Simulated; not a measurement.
Geometry (Å), basis aug-cc-pVDZ:
```xyz
7

B     -0.96836     0.06020    -0.08290
N      0.62979    -0.10333    -0.00930
H     -1.26015     1.19351    -0.42878
H     -1.46944    -0.21032     0.99640
H      0.81895    -1.07747     0.19117
H      1.35798     0.47421     0.66653
H      0.98591     0.04238    -0.94571
```

Output of a run of the program:

```
WARN dft: RAYON_NUM_THREADS=1 ignored (pool sized by the plan → 1); use --threads N
Functional definition: HF
integrals: 0.10 GiB planned
875 factors; integrals over basis functions are off by at most 7.0e-4 eV
mean field: 0.19 GiB planned
mean field evaluation 1: about -2226.4129 eV, gradient 2.4e1 eV
mean field evaluation 2: about -2226.4124 eV, gradient 2.4e1 eV
mean field evaluation 4: about -2228.9380 eV, gradient 3.1e0 eV
mean field evaluation 8: about -2229.0686 eV, gradient 1.8e-1 eV
mean field evaluation 16: about -2228.9395 eV, gradient 3.1e0 eV
mean field evaluation 32: about -2228.8174 eV, gradient 6.2e0 eV
mean field evaluation 64: about -2228.1152 eV, gradient 7.8e-1 eV
mean field -2229.06939853 eV, -81.9167894785 hartree, gradient 3.8e-6 eV, S^2 0.000000; 1 other end points of the search recorded, 0 dependent functions left out; unrestricted orbitals would lower it
mean field evaluation 96: about -2229.1760 eV, gradient 5.5e0 eV
unrestricted determinant -2230.37512661 eV, -81.9647741004 hartree, S^2 0.9858
2 core orbitals not correlated
reference -2229.06939853 eV, -81.9167894785 hartree; 7, 7 occupied and 82, 82 virtual orbitals, 875 factors
second order -9.20110869 eV of doubles, -0.00000000 eV of singles
coupled cluster: 0.27 GiB planned
cycle   1  -9.58500744 eV  change   -3.8e-1 eV  update   1.4e-1
cycle   2  -9.95043991 eV  change   -3.7e-1 eV  update   6.0e-2
cycle   3  -10.11945011 eV  change   -1.7e-1 eV  update   4.2e-2
cycle   4  -10.09098602 eV  change    2.8e-2 eV  update   1.6e-2
cycle   5  -10.09217211 eV  change   -1.2e-3 eV  update   9.4e-3
cycle   6  -10.09516004 eV  change   -3.0e-3 eV  update   4.7e-3
cycle   7  -10.09382594 eV  change    1.3e-3 eV  update   3.0e-3
cycle   8  -10.09494211 eV  change   -1.1e-3 eV  update   1.4e-3
cycle   9  -10.09505625 eV  change   -1.1e-4 eV  update   8.2e-4
cycle  10  -10.09455363 eV  change    5.0e-4 eV  update   3.1e-4
cycle  11  -10.09468955 eV  change   -1.4e-4 eV  update   1.4e-4
cycle  12  -10.09468559 eV  change    4.0e-6 eV  update   6.1e-5
cycle  13  -10.09472403 eV  change   -3.8e-5 eV  update   2.9e-5
cycle  14  -10.09471396 eV  change    1.0e-5 eV  update   1.6e-5
cycle  15  -10.09470362 eV  change    1.0e-5 eV  update   7.8e-6
coupled cluster: 0.27 GiB planned
perturbative correction -0.51121233 eV, -0.0187867065 hartree
Total energy: -2239.67531448 eV, -82.3065497007 hartree
```

Write an input that produces this run.

One answer among several that fit: 
Input:
```yaml
crystal:
  periodic: [false, false, false]
  atoms:
    - {symbol: B, position_ang: [-0.96835656, 0.06020399, -0.08290159]}
    - {symbol: N, position_ang: [0.62979045, -0.10333295, -0.00929991]}
    - {symbol: H, position_ang: [-1.26015208, 1.19350843, -0.42878227]}
    - {symbol: H, position_ang: [-1.46944059, -0.21032217, 0.99639791]}
    - {symbol: H, position_ang: [0.81895399, -1.07746645, 0.19117144]}
    - {symbol: H, position_ang: [1.35798315, 0.47421006, 0.66652686]}
    - {symbol: H, position_ang: [0.98590517, 0.04238085, -0.94570660]}
basis:
  gaussian:
    orbitals: aug-cc-pVDZ
total_charge: -1
magnetization: {spin_polarized: false}
correlation: {method: ccsd_t, electrons: outside_noble_gas}
```
